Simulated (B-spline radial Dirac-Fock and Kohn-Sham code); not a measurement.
**Atomic SCF run for Ac**

ΔSCF core binding energies without Breit or QED terms, calculated with an atomic code on a B-spline grid. Keys: rel is the Hamiltonian (dirac, or spin-free x2c and nr, where L3 and M5 stand for the whole 2p and 3d shells), method is hf or an exchange,correlation pair (spin-unpolarised, also for the hole states), nuc the nuclear model, radius_factor scales its radius, rmax is the box in bohr, h the logarithmic mesh step, order the B-spline order, points the quadrature points per cell, c_factor scales the speed of light, and damp, ndamp, maxit and tol steer the iteration. The run stops when the commutator error falls below 10·tol·max(1, Z/10), or the numerical noise floor, and the energy has settled to about 1e-8 Ha; the virial ratio is −V/T.

Input (task.json):

```json
{"items": [{"Z": 89, "q": 0, "cfg": [[1, 0, 2], [2, 0, 2], [2, 1, 6], [3, 0, 2], [3, 1, 6], [3, 2, 10], [4, 0, 2], [4, 1, 6], [4, 2, 10], [4, 3, 14], [5, 0, 2], [5, 1, 6], [5, 2, 10], [6, 0, 2], [6, 1, 6], [6, 2, 1], [7, 0, 2]], "A": 227, "rrms": 5.6697, "do": "settings", "holes": ["K", "L3", "M5"],
  "settings": [{"rel": "dirac", "method": "hf", "nuc": "fermi", "radius_factor": 1.0, "rmax": 45.0, "h": 0.3, "order": 8, "points": 10, "c_factor": 1.0, "maxit": 2, "damp": 0.5, "ndamp": 3, "tol": 1e-08}]}]}
```

Command: `python xray2_run.py task.json out`

Ground-state iterations:

```
iter   energy (Ha)        error
   1   -25760.45220057  3.10e+00
   2   -25762.09071000  1.44e-01
```

The ground state had not converged after 2 iterations, with total energy -25762.09071 Ha, virial ratio 1.83336 and highest orbital energy -2.91 eV. ΔSCF binding energies: K (1s) 107438.0 eV, L3 (2p3/2) 15949.5 eV, M5 (3d5/2) 3247.4 eV (not all states converged, so these are not final).

Task: One setting is unsound. Which, and why?

Result: maxit ends the run before self-consistency. With the default settings (Dirac Hartree-Fock): The ground state converged in 11 iterations, with total energy -25762.25167 Ha, virial ratio 1.83176 and highest orbital energy -4.69 eV. ΔSCF binding energies: K (1s) 107414.1 eV, L3 (2p3/2) 15929.2 eV, M5 (3d5/2) 3233.0 eV.
